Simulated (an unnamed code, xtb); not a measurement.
One start relaxed at several levels (xtb for GFN2-xTB, else the unnamed code in def2-TZVP; the unnamed code runs restricted): C2H11NSi2 (intended: SMILES C[C@H](N)[SiH2][SiH3]), H14 moved onto C1.

```xyz
16

C     -0.5034    -0.7546     1.7116
C     -0.5456    -0.3647     0.2358
N     -0.6063    -1.5668    -0.5955
Si     0.9499     0.6979    -0.2054
Si     0.7718     1.4432    -2.3038
H      0.4092    -1.3485     1.9342
H     -0.5094     0.1547     2.3501
H     -1.3963    -1.3646     1.9651
H     -1.4598     0.2431     0.0601
H      0.3056    -2.0769    -0.5369
H     -0.7430    -1.2799    -1.5918
H      2.1786    -0.0979    -0.0671
H      1.0118     1.8502     0.7056
H     -1.3164    -0.0518     1.3963
H      1.9244     2.3004    -2.6178
H     -0.4712     2.2164    -2.4404
```
Charge 0, spin multiplicity 1.

Bonds are judged by distance (1.2 times the sum of covalent radii, 1.32 for bridging hydrogen, 1.5 where pieces are held stiffly; atoms across a flat four-ring of two O, N, S or halogen bridges, and doubly bridged s-block atoms, are not joined).

```tsv
level	first stationary point	lowering from it (kcal/mol)	final structure	point group	C–N bonds (Å)	C–Si bonds (Å)	Si–Si bonds (Å)	lowest mode (cm⁻¹)	rough cost (core-s, shared machine)
GFN2-xTB	not proven a minimum (small imaginary modes left: 12i cm⁻¹)	0.0	complex of CH7NSi2 + CH4 (closest contact C···H 2.6 Å)	C1	1.371	1.833	2.282	12i	-
PBE	not proven a minimum (small imaginary modes left: 14i cm⁻¹)	0.0	complex of CH7NSi2 + CH4 (closest contact N···H 2.7 Å), C.NC1[SiH2][SiH2]1	C1	1.457	1.911 to 1.944	2.274	14i	1000
PBE0	very flat minimum (lowest mode 6i cm⁻¹; its symmetry is not resolved)	0.0	complex of CH7NSi2 + CH4 (closest contact N···H 2.7 Å), C.NC1[SiH2][SiH2]1	C1	1.447	1.898 to 1.924	2.257	6i	3000
```

Distances between the pieces and their soft modes are only loosely converged.
GFN2-xTB: Another start of this set ends 54.3 kcal/mol lower at this level (the intended structure, SMILES C[C@H](N)[SiH2][SiH3]; C1).
PBE: Another start of this set ends 26.9 kcal/mol lower at this level (the intended structure, SMILES C[C@H](N)[SiH2][SiH3]; C1).
PBE0: Another start of this set ends 29.5 kcal/mol lower at this level (the intended structure, SMILES C[C@H](N)[SiH2][SiH3]; C1).
